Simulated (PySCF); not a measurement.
Compound: CH7B2PS.
Structure used (PBE0-D3(BJ)/def2-SVP), in Å, numbered top down from 1:
```
atom  x, y, z in Å
B1     2.4357   -0.1840    0.5430
S2     1.1449   -1.1804   -0.1883
B3    -0.4451   -0.2811    0.0221
C4    -1.7360   -1.1435   -0.1926
P5    -0.5562    1.5083    0.6760
H6     3.5481   -0.6439    0.5008
H7     2.2050    0.8742    1.0695
H8    -2.6214   -0.5622   -0.4877
H9    -1.5849   -1.9690   -0.9051
H10   -1.9730   -1.6171    0.7795
H11    0.4326    2.1478   -0.1176
H12   -1.6863    1.9205   -0.0851
```

Method used: PySCF, PBE0-D3(BJ)/def2-SVP geometry optimisation, gas phase.

Take the most abundant isotopes and a rigid rotor. The values belong to one conformer with, in the numbering `[BH2:1][S:2][B:3]([CH3:4])[PH2:5]`, H–B1–S2–B3 179° and 1°, B1–S2–B3–C4 -164°, S2–B3–P5–H 48° and 147°.

Question: What are A, B and C (MHz)?

Answer: Ia = 136.26, Ib = 219.65, Ic = 347.39 u·Å²; 505379 MHz·u·Å²/I gives A = 3709, B = 2301, C = 1455 MHz.

Question: What kind of rotor is it?

Answer: An asymmetric top. Ray's parameter κ = (2B − A − C)/(A − C) = -0.249; −1 is the prolate and +1 the oblate limit.

Question: Is it planar, by Δ = Ic − Ia − Ib?

Answer: Not planar: Δ = Ic − Ia − Ib = -8.52 u·Å². For a rigid frame Δ = −2 Σ m c², so Σ m c² = 4.26 u·Å² lies off the ab plane: 3.36 from hydrogen and 0.90 from heavier atoms. The atom farthest from that plane is 1.20 Å away.

Question: Give the other two planar moments, Paa and Pbb, and the rms extents of the mass along the axes.

Answer: Paa = Σ m a² = (Ib + Ic − Ia)/2 = 215.39 and Pbb = Σ m b² = (Ia + Ic − Ib)/2 = 132.00 u·Å². With the mass M = 104.02 u, the rms extents √(P/M) along a, b and c are 1.44, 1.13, 0.20 Å.

Question: List the rotational levels J(Ka,Kc) to J = 5 (MHz).

Answer: Above 0(0,0):
J = 1: 1(0,1) 3756, 1(1,1) 5164, 1(1,0) 6010
J = 2: 2(0,2) 10985, 2(1,2) 11829, 2(1,1) 14367, 2(2,1) 18592, 2(2,0) 18874
J = 3: 3(0,3) 21282, 3(1,3) 21672, 3(1,2) 26686, 3(2,2) 29859, 3(2,1) 31110, 3(3,1) 39169, 3(3,0) 39232
J = 4: 4(0,4) 34429, 4(1,4) 34578, 4(1,3) 42630, 4(2,3) 44655, 4(2,2) 47772, 4(3,2) 54616, 4(3,1) 55025, 4(4,1) 67081, 4(4,0) 67092
J = 5: 5(0,5) 50415, 5(1,5) 50466, 5(1,4) 61746, 5(2,4) 62813, 5(2,3) 68634, 5(3,3) 73892, 5(3,2) 75301, 5(4,2) 86480, 5(4,1) 86579, 5(5,1) 102391, 5(5,0) 102393
Those of J = 1 are B + C, A + C and A + B.

Question: Which types of transition are allowed, and where do some lines up to J = 5 fall?

Answer: The dipole components are |μa| = 0.89 D, |μb| = 0.71 D, |μc| = 0.55 D. Intensities carry the squares of the components, which stand as 1.00 : 0.63 : 0.37 (a : b : c). Some of the stronger lines:

```
type  branch         J(Ka,Kc)    MHz  lower level (cm⁻¹)
   a       Q  1(1,0) ← 1(1,1)    846               0.172
   a       Q  5(3,2) ← 5(3,3)   1409               2.465
   c       Q  4(2,3) ← 4(1,3)   2026               1.422
   b       Q  3(2,1) ← 3(1,2)   4425               0.890
   c       Q  5(3,3) ← 5(2,3)   5258               2.289
   b       R  2(0,2) ← 1(1,1)   5821               0.172
   a       Q  5(2,3) ← 5(2,4)   5821               2.095
   b       Q  3(3,0) ← 3(2,1)   8121               1.038
   a       R  3(1,3) ← 2(1,2)   9843               0.395
   c       R  2(1,1) ← 1(0,1)  10612               0.125
   b       R  3(1,3) ← 2(0,2)  10687               0.366
   a       R  3(2,2) ← 2(2,1)  11267               0.620
   b       Q  5(1,4) ← 5(0,5)  11331               1.682
   c       R  2(2,1) ← 1(1,1)  13428               0.172
   b       R  3(2,2) ← 2(1,1)  15491               0.479
   c       R  3(1,2) ← 2(0,2)  15701               0.366
   a       R  4(3,1) ← 3(3,0)  15793               1.309
   b       Q  5(5,1) ← 5(4,2)  15911               2.885
   b       R  4(2,3) ← 3(1,2)  17970               0.890
   b       R  3(2,1) ← 2(1,2)  19281               0.395
   a       R  5(4,2) ← 4(4,1)  19399               2.238
   c       R  3(3,1) ← 2(2,1)  20577               0.620
   c       R  5(3,3) ← 4(2,3)  29237               1.490
   b       R  5(4,2) ← 4(3,1)  31455               1.835
   c       R  5(4,1) ← 4(3,1)  31554               1.835
```

Stationary, but not proved a minimum. These are rigid-rotor constants of the computed structure; measured ground-state constants (B0) also hold zero-point vibration. A rigid rotor knows nothing of internal rotation, which can split or shift real lines. Quadrupole hyperfine structure (11B) is left out.

Timing: the PBE0-D3(BJ)/def2-SVP geometry optimisation behind this (12 atoms in its input) took 31 s (wall time) on one thread of Arm Neoverse V1, with a peak memory of 0.47 GiB. The host was shared with other jobs, which can slow a run.
